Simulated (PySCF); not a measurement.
## Computed structure and properties of Sm(CN)2

System: Sm(CN)2 (singlet in the valence; each metal's 4f electrons, 6 of them, lie in its core potential, out of spins and levels); start: displaced along the imaginary mode (C2v). Method: PySCF 2.14.0, RKS TPSS, Sm lcecp-0-SVP with ECP52, C def2-SVP, N def2-SVP; non-relativistic Hamiltonian with scalar-relativistic core potentials where named; density fitting; no spin-orbit coupling.

Input of the relaxation:

```python
mol = gto.M(atom='''
Sm     0.03572     0.00317    -0.00000
C     -0.24902    -0.02207     2.59198
N      0.01964     0.00174     3.77119
C     -0.24902    -0.02207    -2.59198
N      0.01964     0.00174    -3.77119''',
    basis={'Sm': 'lcecp-0-SVP', 'C': 'def2-SVP', 'N': 'def2-SVP'},
    ecp={'Sm': 'lcecp-0-SVP'},
    charge=0, spin=0)
mf = dft.RKS(mol, xc='TPSS')
mf.grids.atom_grid = (50, 194)  # f atoms: unpruned, at least (60, 302)
mf = mf.density_fit()  # fitting sets: Sm AutoAux, C def2-universal-JKFIT, N def2-universal-JKFIT
mf.conv_tol = 1e-08; mf.max_cycle = 55
mf.kernel(dm0)  # dm0: converged density of the start geometry
# quasi-Newton relaxation in Cartesian coordinates to a largest gradient under 0.00045 Eh/bohr, steps kept in the point group
```

Run from Python with OMP_NUM_THREADS=2; the lines above give its settings. Where DIIS fails, smearing, a level shift and second-order steps follow.
It took 110 s on 2 threads of Arm Neoverse V1 (shared host), from the converged density of the start.

Course of the relaxation:

| step | energy above end (eV) | largest force component within the symmetry (eV/Å) |
| --- | --- | --- |
| 0 | 0.1885 | 2.945 |
| 1 | 0.1769 | 3.386 |
| 2 | 0.0864 | 0.272 |
| 3 | 0.0810 | 0.107 |
| 4 | 0.0585 | 0.194 |
| 5 | 0.0201 | 0.394 |
| 6 | 0.0201 | 0.777 |
| 7 | 0.0086 | 0.281 |
| 21 | 0.0006 | 0.081 |
| 22 | 0.0003 | 0.053 |
| 23 | 0.0002 | 0.078 |
| 24 | 0.0001 | 0.025 |
| 25 | 0.0001 | 0.085 |
| 26 | 0.0000 | 0.002 |
(The steps between are left out.)

Relaxed geometry (C2v):

```xyz
5

Sm    0.8818    0.0782    0.0000
C    -0.1871   -0.0166    2.3039
N    -0.4653   -0.0413    3.4491
C    -0.1871   -0.0166   -2.3039
N    -0.4653   -0.0413   -3.4491
```

```tsv
contact	Å
Sm1–C2 (CN)	2.542
Sm1–C4 (CN)	2.542
```

On the finer grid (75, 302):

```json
{
  "HOMO": "not given (4f levels lie in the core)",
  "LUMO": "not given (4f levels lie in the core)",
  "Dipole about the centre of mass": "7.62 D",
  "Set of Mulliken populations of Sm1 outside the core potential": "s 2.25, p 6.16, d 0.60, f 0.01",
  "D3(BJ) dispersion energy (not in the energies)": "-0.131 eV"
}
```

| atom | Mulliken (e) | Löwdin (e) | spin (e) |
| --- | --- | --- | --- |
| Sm1 | 0.98 | 0.82 | 0.00 |
| C2 | -0.30 | -0.32 | 0.00 |
| N3 | -0.19 | -0.09 | 0.00 |
| C4 | -0.30 | -0.32 | 0.00 |
| N5 | -0.19 | -0.09 | 0.00 |

The 4f levels lie in the core potential and are missing. Their spin isn't counted.

No frequency check is given for this geometry.

Taking off one CN (charge -1, singlet; the rest: singlet) in vacuum, both parts rigid, costs 7.11 eV; the small basis without counterpoise inflates it. Most of it is the attraction of opposite charges; other ways to part are cheaper, and one spin state was tried for the rest.

Rigid scan of CN along the line from its metal:

```
distance to C2 (Å)  energy (eV)
              2.24        0.468
              2.34        0.185
              2.44        0.041
              2.54        0.000
              2.64        0.033
              2.74        0.118
              2.94        0.384
              3.24        0.885
              3.64        1.550
              4.14        2.248
```

One start shape was tried, so this needn't be the lowest isomer.

An lcecp potential fixes the number of 4f electrons, so in runs with it no electron can move into or out of that shell.
